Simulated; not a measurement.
Reactions of `OBNCS`.

Computed with an electronic-structure code on PBE0-D4/def2-TZVP structures; ΔE is electronic, products minus reactants. CCSD(T)/CBS is the MP2 limit (def2-TZVPP, def2-QZVPP) plus CCSD(T) − MP2 in def2-TZVPP, frozen cores. This one scheme is used for every species, atoms too. Functionals use def2-TZVPP. B3LYP here is the variant with VWN-RPA as its local correlation; programs differ in this. No spin–orbit coupling; open shells (•) take unrestricted orbitals. Spin–orbit coupling would lower the free atoms: a little for B, C, O, S. Each species was taken in one conformer, which may not be the lowest.

| reaction | B3LYP-D4 (kJ/mol) | ωB97X-V (kJ/mol) | CCSD(T)/CBS(def2) (kJ/mol) |
| --- | --- | --- | --- |
| `OBNCS` + H₂O → `OBNCO` + H₂S | 14 | 10 | 19 |
| `OBNCS` + H₂ → `BNCS` + H₂O | 92 | 90 | 85 |
| `OBNCS` → `COB(N)S` | -81 | -82 | -80 |
| `OBNCS` + ethane → `BO` + `CCNCS` | 185 | 177 | 179 |
| `OBNCS` + `N[SiH3]` → `OBN[SiH3]` + `NCS` | 6 | 4 | 2 |
| `OBNCS` + NH₃ → `NBO` + `NCS` | 9 | 6 | 7 |
| `OBNCS` + `BCCl` → `OBCCl` + `BNCS` | -52 | -51 | -54 |
| `OBNCS` + H₂ → `CNBO` + H₂S | -68 | -71 | -69 |
| `OBNCS` → B• + C• + 6 H• + N• + O• + S• | 4160 | 4163 | 4142 |

Largest T1 diagnostic: 0.014, for B•.

Wall-clock times of runs on species here (2 to 14 atoms): PBE0-D4/def2-TZVPP single point (18 runs), 0.05 to 4.1 s each; PBE0-D4/def2-TZVP vibrational analysis (15 runs), 0.15 s to 2.9 min each. They ran on 2 to 4 threads of various AMD EPYC, Arm Neoverse and Intel Xeon processors (where recorded). Some hosts were shared with other jobs. The program was a development build.
